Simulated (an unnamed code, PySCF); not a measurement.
Bond stretch in OBe, triplet (an excited spin state: the ground state is a singlet).

Levels: UKS-B3LYP/6-31G* = unrestricted B3LYP/6-31G*, spherical d (PySCF); UCCSD(T) = CCSD(T) on UHF/cc-pVDZ, frozen core (unnamed code); FCI = full CI/cc-pVDZ, frozen core (unnamed code).

Energies relative to the lowest point of each curve between 1.25 and 1.84 Å, where full CI is lowest, in kcal/mol:

```tsv
R / Å	UKS-B3LYP/6-31G*	UCCSD(T)
1.25	23.2	28.8
1.34	6.7	9.8
1.41	1.2	2.6
1.48	0.0	0.0
1.60	4.2	2.4
1.62	5.4	3.4
1.84	23.2	19.8
1.93	31.4	27.8
2.20	53.7	49.8
2.37	64.3	59.0
2.57	73.0	64.6
2.86	80.4	66.9
```

What does FCI give at the same points?

1.25: 28.9; 1.34: 9.9; 1.41: 2.7; 1.48: 0.0; 1.60: 2.3; 1.62: 3.3; 1.84: 19.4; 1.93: 27.3; 2.20: 49.0; 2.37: 58.5; 2.57: 64.5; 2.86: 67.2 (kcal/mol).

The scan ran from 1.16 to 5.49 Å; beyond the distances shown full CI changes its symmetry label. The unrestricted determinant behind UCCSD(T) is spin-contaminated at 2.20 to 3.17 Å (<S²> up to 2.3, against 2.00 for a pure triplet).
